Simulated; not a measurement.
Results of the Gaussian-basis code of the program.

Basis-set series for CH$_{7}$NSiZn (`C[N]([SiH3])[ZnH]`). The species carries charge 0 and has multiplicity 1. The structure was optimised at the PBE0-D4/def2-TZVP level.

```
functional       basis  functions  energy (Eh)  HOMO (eV)  LUMO (eV)
   PBE0-D4    def2-SVP        112  -2165.05165      -6.40       0.14
   PBE0-D4  def2-QZVPP        494  -2165.58201      -6.62      -0.55
   ωB97M-V    def2-SVP        112  -2165.35470      -8.66       1.68
   ωB97M-V  def2-QZVPP        494  -2165.88889      -8.91       0.60
```

(1) Give the rows for def2-TZVPP. (Best estimate.)

Results:

(1) The calculation gave: 
```json
{"functional": "PBE0-D4", "basis": "def2-TZVPP", "functions": "266", "energy (Eh)": "-2165.52227", "HOMO (eV)": "-6.61", "LUMO (eV)": "-0.48"}
{"functional": "ωB97M-V", "basis": "def2-TZVPP", "functions": "266", "energy (Eh)": "-2165.83136", "HOMO (eV)": "-8.90", "LUMO (eV)": "0.89"}
```

Positive LUMOs are unbound and depend on the basis. Scalar relativity is left out up to krypton.

Wall-clock times of runs on this molecule (11 atoms): PBE0-D4/def2-SVP single point, 0.75 s; B97M-V/def2-TZVPP single point, 4 s; PBE0-D4/def2-QZVPP single point, 7.5 s; PBE0-D4/def2-TZVP vibrational analysis, 85 s. They ran on 4 threads of Intel Xeon 6985P-C. The hosts were shared, and the program was a development build.
